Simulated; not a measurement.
Ts, 117 electrons, occupied as [Rn] 5f14 6d10 7s1 7p6 (a chosen configuration; the ground configuration is not known). Method: Dirac Kohn-Sham, BLYP, spin-unpolarised, spherical densities, finite nucleus; Fermi nuclear charge, rms radius 6.13 fm (estimated from 0.836 A^(1/3) + 0.57 fm); computed with a radial shooting solver on a logarithmic mesh with Libxc functionals.

Normalised radial functions P(r) = r R(r) (large component), r in bohr:

r,7p1/2,7p3/2
0.0005044,0.0156,0.0004
0.0008151,0.0217,0.0009
0.001317,0.0301,0.0021
0.002129,0.0418,0.0047
0.00344,0.0581,0.0103
0.005515,0.0791,0.0212
0.008913,0.1019,0.0406
0.0144,0.1103,0.0668
0.02328,0.0697,0.0812
0.03762,-0.0469,0.0404
0.0608,-0.1487,-0.0683
0.09825,-0.0076,-0.0902
0.1588,0.2018,0.1021
0.2566,-0.1206,0.0565
0.4147,-0.1657,-0.2046
0.6702,0.4021,0.1610
1.074,-0.0976,0.2160
1.736,-0.7855,-0.4240
2.806,-0.5330,-0.6375
4.535,-0.1277,-0.3339
7.329,-0.0091,-0.0720

7p1/2: eigenvalue -13.411 eV, 5 radial nodes at r = 0.0319, 0.0995, 0.227, 0.472, 1.02 bohr, <r> = 2.17 bohr, 90 % of the charge inside 3.17 bohr. 7p3/2: eigenvalue -5.235 eV, 5 radial nodes at r = 0.0458, 0.127, 0.279, 0.576, 1.28 bohr, <r> = 3.07 bohr, 90 % of the charge inside 4.58 bohr.

The run behind this needed 0.25 s (wall time) on one thread (processor not recorded).
